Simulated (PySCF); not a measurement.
Cost against size for one kind of job: PySCF 2.14.0, PBE0-D3(BJ)/def2-SVP geometry optimisation, gas phase; work: geometry optimisation from a GFN2-xTB start shaken at random. Hardware: one thread of an Arm Neoverse V1, no GPU (shared host). Times come from a shared host and carry two figures at best. Peak memory is the resident size of the whole Python process, interpreter and libraries included.

```
         species (SMILES)  atoms  electrons  basis functions  SCF cycles  gradient evaluations  wall time  peak memory
       F[SiH2]/C=C/[SiH3]     12         56              113          41                     6          ?            ?
     F[C@@H]1COB(C2CC2)O1     17         68              166          60                     9    1.9 min     0.77 GiB
        C=C(/C=C\F)CB(O)O     17         68              166          94                    13    2.9 min     0.70 GiB
OB(O)[C@]12C[C@](F)(C1)C2     17         68              166          88                    13          ?            ?
    OB(O)C1=C[C@@H](F)CC1     17         68              166          70                    10          ?            ?
```

Q: Estimate the withheld figures.

A: `F[SiH2]/C=C/[SiH3]`: 30 s, 0.46 GiB; `OB(O)[C@]12C[C@](F)(C1)C2`: 2.9 min, 0.69 GiB; `OB(O)C1=C[C@@H](F)CC1`: 2.1 min, 0.69 GiB.
